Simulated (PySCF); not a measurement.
Spinor energies of Cf⁶³⁺ (californium, charge +63)

Start: [Ar] 3d10 4s2 4p5; 4p1/2 filled at m_j = +1/2; 4p3/2 filled at m_j = -3/2, -1/2, +1/2, +3/2. Calculated with PySCF 2.14 in an even-tempered Gaussian basis (15 s from 12 bohr⁻², ratio 2.8; 14 p from 15 bohr⁻², ratio 2.8; 8 d from 27 bohr⁻², ratio 2.8; 4 f from 66 bohr⁻², ratio 3): generalised Hartree-Fock with the X2C-1e Hamiltonian and a Gaussian nucleus; one run each with spin-orbit coupling (SO) screened by Boettger's factors, then bare. This is a chosen level, not necessarily the ground level.

| spinor shell | electrons | ε, screened SO (eV) | ε, bare SO (eV) | weight of nominal j (bare SO) | rms radius, bare SO (bohr) |
| --- | --- | --- | --- | --- | --- |
| 1s1/2 | 2 | -139636.7 | -139630.6 | 1.000 | 0.0138 |
| 2s1/2 | 2 | -30055.5 | -30053.6 | 1.000 | 0.0560 |
| 2p1/2 | 2 | -29164.4 | -29279.6 | 1.000 | 0.0464 |
| 2p3/2 | 4 | -23892.4 | -23866.6 | 1.000 | 0.0570 |
| 3s1/2 | 2 | -10520.7 | -10520.1 | 1.000 | 0.142 |
| 3p1/2 | 2 | -10127.7 | -10155.1 | 1.000 | 0.134 |
| 3p3/2 | 4 | -8833.0 | -8826.5 | 1.000 | 0.153 |
| 3d3/2 | 4 | -8250.6 | -8269.2 | 1.000 | 0.131 |
| 3d5/2 | 6 | -7995.6 | -7984.5 | 1.000 | 0.136 |
| 4s1/2 | 2 | -5002.3 | -5002.1 | 1.000 | 0.296 |
| 4p1/2 | 1 | -4841.0 | -4850.1 | 1.000 | 0.286 |
| 4p3/2 | 4 | -4402.8 | -4400.6 | 1.000 | 0.311 |

```csv
quantity,screened SO,bare SO
E (hartree),-29644.78605,-29651.38437
M_J,1/2,1/2
⟨J²⟩,0.750,0.750
⟨L²⟩,2.234,2.248
⟨S²⟩,0.984,0.997
```

Each row is a mean over spinors that exchange with the open shell spreads, by up to 11.401 eV (3p1/2).

Breit and QED terms are absent; they matter most for the inner s and p1/2 levels.

Densities and radii are taken from the X2C orbitals without a picture-change correction, which distorts them close to the nucleus.
